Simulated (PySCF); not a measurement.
Here is a computed PBE0-D3(BJ)/def2-SVP geometry (Å):
```
atom  x, y, z in Å
C1     3.0603   -1.3922    1.2837
C2     1.6457   -1.0675    0.8327
C3     1.3689    0.4353    0.7958
C4    -0.0363    0.7474    0.2923
C5    -1.0977    0.0214    1.1117
C6    -0.8315   -1.4781    1.1559
C7     0.5740   -1.8011    1.6396
Cl8    0.7071   -1.3869    3.4039
H9     3.2512   -2.4767    1.2611
H10    3.2292   -1.0430    2.3132
H11    3.7988   -0.9045    0.6296
H12    1.5170   -1.4550   -0.1974
H13    2.1245    0.9291    0.1635
H14    1.4987    0.8392    1.8149
H15   -0.1188    0.4390   -0.7661
H16   -0.2153    1.8344    0.3115
H17   -2.1027    0.2116    0.7030
H18   -1.0971    0.4106    2.1436
H19   -0.9287   -1.9046    0.1408
H20   -1.5680   -1.9949    1.7898
H21    0.7547   -2.8853    1.6055
```

Neutral, closed shell.

Task: Read off the bonds between heavy atoms and their formal orders.

Result: C1–C2 1.52 Å (single); C2–C3 1.53 Å (single); C3–C4 1.52 Å (single); C4–C5 1.52 Å (single); C5–C6 1.52 Å (single); C6–C7 1.52 Å (single); C7–Cl8 1.82 Å (single); C2–C7 1.53 Å (single). Bonds to hydrogen (Å): C1–H9 1.10; C1–H10 1.10; C1–H11 1.10; C2–H12 1.11; C3–H13 1.10; C3–H14 1.10; C4–H15 1.11; C4–H16 1.10; C5–H17 1.10; C5–H18 1.10; C6–H19 1.11; C6–H20 1.10; C7–H21 1.10.

Task: Write the SMILES.

Result: `C[C@@H]1CCCC[C@@H]1Cl`, C7H13Cl.

Task: What is the point group of this geometry?

Result: C1 (no symmetry element, even within 0.4 Å).

Task: Which rings does it hold (smallest set)?

Result: C2–C3–C4–C5–C6–C7 (6 members, 0.22 Å rms from planarity).

Task: Describe the place of each heavy atom.

Result: C1: methyl carbon; C2: sp3 CH carbon; C3: ring CH2 carbon; C4: ring CH2 carbon; C5: ring CH2 carbon; C6: ring CH2 carbon; C7: sp3 C–Cl carbon; Cl8: alkyl chlorine.

Task: What is the arrangement about C5?

Result: It has 4 neighbours (C4, C6, H17, H18) and is tetrahedral (angles from 106.7° to 111.3°).

Task: What is the arrangement about C3?

Result: It has 4 neighbours (C2, C4, H13, H14) and is tetrahedral (angles from 106.6° to 112.1°).

The PBE0-D3(BJ)/def2-SVP geometry optimisation behind this (21 atoms in its input) took 89 s of wall time on one thread (processor not recorded).
